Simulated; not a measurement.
Task: These are the eigenvalues of the occupied orbitals of an atom or ion with whole-number occupations (eV). Calculated with a radial shooting solver on a logarithmic mesh with Libxc functionals: scalar-relativistic Kohn-Sham, SCAN, spin-polarised, spherical densities, finite nucleus; meta-GGA in the generalised Kohn-Sham scheme; Fermi nuclear charge, rms radius of each element as measured or else 0.836 A^(1/3) + 0.57 fm.

orbital  eigenvalue
1s up     -123083.2
1s down   -123082.6
2s up     -23867.59
2s down   -23867.12
2p up     -19821.96
2p down   -19821.28
3s up     -6643.129
3s down   -6642.559
3p up     -5520.500
3p down   -5519.867
3d up     -4575.891
3d down   -4575.188
4s up     -2259.767
4s down   -2259.031
4p up     -1888.957
4p down   -1888.386
4d up     -1525.830
4d down   -1524.984
4f up     -1148.474
4f down   -1147.305
5s up     -1018.349
5s down   -1013.061
5p up     -887.1585
5p down   -881.3152

Which element is it, and in what charge state? The configuration may be excited. Open shells, if any, are filled with parallel spins first.

Result: Z = 94, plutonium, charge +28: Pu28+ in [Kr] 4d10 4f14 5s2 5p4. The list shows which subshells hold electrons but not how many an open one holds; the 1s level, -4523.2 hartree, gives Z - s = 95.1 by -(Z - s)^2/2, which with screening and relativity narrows Z to a few neighbours, and the depths of the outer levels then fix element, charge and occupations together.

The calculation behind this needed 0.27 s of wall time on one thread (processor not recorded).
